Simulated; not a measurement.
Consider the ligand exchange at the Si–C bond: `[SiH3]C1[SiH2]N[SiH2]1` + `BOCO` → `BOCO[SiH3]` + `C1[SiH2]N[SiH2]1`.

Computed with an electronic-structure code on PBE0-D4/def2-TZVP structures; ΔE is electronic, products minus reactants. CBS: MP2 limit from def2 TZ/QZ plus the TZ coupled-cluster correction, frozen cores. DFT in def2-TZVPP. Each species was taken in one conformer, which may not be the lowest.

`[SiH3]C1[SiH2]N[SiH2]1`:

Cartesian coordinates in Å:
```
Si -0.406 1.498 1.271
C 0.634 0.385 0.205
Si 0.019 0.126 -1.559
N -0.266 -1.541 -1.195
Si 0.345 -1.466 0.422
H -1.833 1.084 1.172
H -0.302 2.919 0.838
H 0.004 1.423 2.700
H 1.685 0.676 0.266
H 1.040 0.383 -2.612
H -1.201 0.899 -1.925
H -0.657 -2.292 -1.734
H -0.642 -1.834 1.476
H 1.581 -2.259 0.674
```

`BOCO`:

Cartesian coordinates in Å:
```
B 0.886 -0.309 1.265
O 0.712 -0.240 -0.066
C -0.384 0.452 -0.634
O -1.346 -0.430 -1.089
H 0.130 0.268 2.000
H 1.816 -0.948 1.660
H 0.028 1.067 -1.441
H -0.864 1.081 0.120
H -0.978 -0.941 -1.816
```

`BOCO[SiH3]`:

Z-matrix (Å, degrees):
```
C
O 1 1.412
O 1 1.381 2 110.5
H 1 1.096 2 106.6 3 120.7
H 1 1.094 2 110.0 3 -119.4
B 2 1.345 1 121.7 3 107.8
Si 3 1.657 1 123.5 2 58.5
H 6 1.201 2 119.9 1 2.5
H 6 1.195 2 116.9 1 -178.1
H 7 1.483 3 111.9 1 -79.4
H 7 1.481 3 105.5 1 161.2
H 7 1.488 3 109.4 1 42.0
```

`C1[SiH2]N[SiH2]1`:

Cartesian coordinates in Å:
```
C 0.160 1.075 -0.528
Si 1.230 -0.407 -0.066
N -0.176 -1.185 0.582
Si -1.275 0.104 0.215
H 0.080 1.271 -1.598
H 0.407 2.002 -0.011
H 2.305 -0.133 0.930
H 1.864 -1.120 -1.211
H -0.309 -2.077 1.022
H -1.922 0.729 1.404
H -2.364 -0.258 -0.737
```

```json
{"level": "r2SCAN", "ΔE (kcal/mol)": "-15.4"}
{"level": "MP2/def2-TZVPP", "ΔE (kcal/mol)": "-15.1"}
{"level": "CCSD(T)/def2-TZVPP", "ΔE (kcal/mol)": "-15.2"}
{"level": "MP2/CBS(def2)", "ΔE (kcal/mol)": "-14.9"}
```

Q: What does CCSD(T)/CBS give? (An estimate is asked.)

A: the program gave: -15.0 kcal/mol. The listed levels differ from it by -0.4, -0.1, -0.2, 0.1 kcal/mol.

Largest T1 diagnostic among the species: 0.013.

The D4 term adds +1.7 kcal/mol with B3LYP and +0.9 kcal/mol with PBE0; it sums over pairs of atoms, weighted by their polarisabilities, and B3LYP, whose exchange is more repulsive, gets the larger term. In def2-TZVPP, CCSD(T) changes the Hartree–Fock value by +4.9 kcal/mol (the triples alone add +0.7 kcal/mol) and MP2 changes it by +5.0 kcal/mol.

B3LYP here is the variant with VWN-RPA as its local correlation; programs differ in this.

CCSD(T)/CBS has its own doubt, a few kJ/mol and more with outer-core shells, so smaller differences from it don't rank the levels.

Wall-clock times of runs on species here (9 to 14 atoms): PBE0-D4/def2-TZVPP single point (4 runs), 2.3 to 6 s each; PBE0-D4/def2-TZVP relaxation (4 runs), 21 to 46 s each; PBE0-D4/def2-TZVP vibrational analysis (3 runs), 2 to 3.6 min each; CCSD(T)/def2-TZVPP single point (4 runs), 61 s to 16 min each. They ran on 2 to 4 threads of various Arm Neoverse and Intel Xeon processors (where recorded). Some hosts were shared, so the times are rough. The program was a development build.
